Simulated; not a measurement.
Values are calculated unless marked as measured or tabulated.
Coulomb parameter of the 5f shell of the neptunium ion Np3+ in the model configuration [Rn] 5f3 7s1, as a second difference U = [E(n + 0.5) + E(n - 0.5) - 2 E(n)] / (0.5)^2 with all orbitals relaxed. "Bare": the charge of the atom changes with n. "Screened": the 7s shell takes up the change at fixed total charge, which measures U(5f,5f) + U(7s,7s) - 2 U(5f,7s). Code: a radial shooting solver on a logarithmic mesh with Libxc functionals. Model: Dirac Kohn-Sham, PBE, spin-unpolarised, spherical densities, finite nucleus; open shells are shared between the two j in proportion to 2j + 1; Fermi nuclear charge, rms radius 5.7436 fm.

| case | configuration | E - E(n) (eV) |
|---|---|---|
| start | [Rn] 5f3 7s1 | 0.000 |
| bare +0.5 | [Rn] 5f3.5 7s1 | -14.444 |
| bare -0.5 | [Rn] 5f2.5 7s1 | 18.016 |
| screened +0.5 | [Rn] 5f3.5 7s0.5 | -3.704 |
| screened -0.5 | [Rn] 5f2.5 7s1.5 | 4.691 |

U(bare) = 14.290 eV, U(screened by 7s) = 3.946 eV.

Time and hardware: 5 timed runs behind this took 0.2 to 0.22 s of wall time each (median 0.2 s), on one thread (processor not recorded).
